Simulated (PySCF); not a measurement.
**Input and output**

[Ra(CO)]2+ (singlet). PySCF 2.14.0, RKS PBE0, Ra CRENBL with ECP78, C def2-SVP, O def2-SVP; non-relativistic Hamiltonian with scalar-relativistic core potentials where named; density fitting; no spin-orbit coupling. The geometry is an unrelaxed template.

```python
mol = gto.M(atom='''
Ra     0.00000     0.00000     0.00000
C      0.00000     0.00000     2.71400
O      0.00000     0.00000     3.86400''',
    basis={'Ra': 'CRENBL', 'C': 'def2-SVP', 'O': 'def2-SVP'},
    ecp={'Ra': 'CRENBL'},
    charge=2, spin=0)
mf = dft.RKS(mol, xc='PBE0')
mf.grids.atom_grid = (50, 194)
mf = mf.density_fit()  # fitting sets: Ra AutoAux, C def2-universal-JKFIT, O def2-universal-JKFIT
mf.conv_tol = 1e-08; mf.max_cycle = 55
mf.kernel(dm0)  # dm0: free metal ions and neutral atoms
```

Run from Python with OMP_NUM_THREADS=2; the lines above give its settings. Where DIIS fails, smearing, a level shift and second-order steps follow.
It took 1.1 s on 2 threads of AMD EPYC 7R43 64-Core Processor (Zen 3) (shared host), peak memory 0.27 GiB.

Problem. Where do the frontier levels lie, over both spins?

Solution. HOMO -21.47 eV, LUMO -11.54 eV. 

Problem. What are the Mulliken charges and spins?

Solution. 
| atom | charge (e) | spin (e) |
| --- | --- | --- |
| Ra1 | 1.886 | 0.000 |
| C2 | -0.012 | 0.000 |
| O3 | 0.126 | 0.000 |
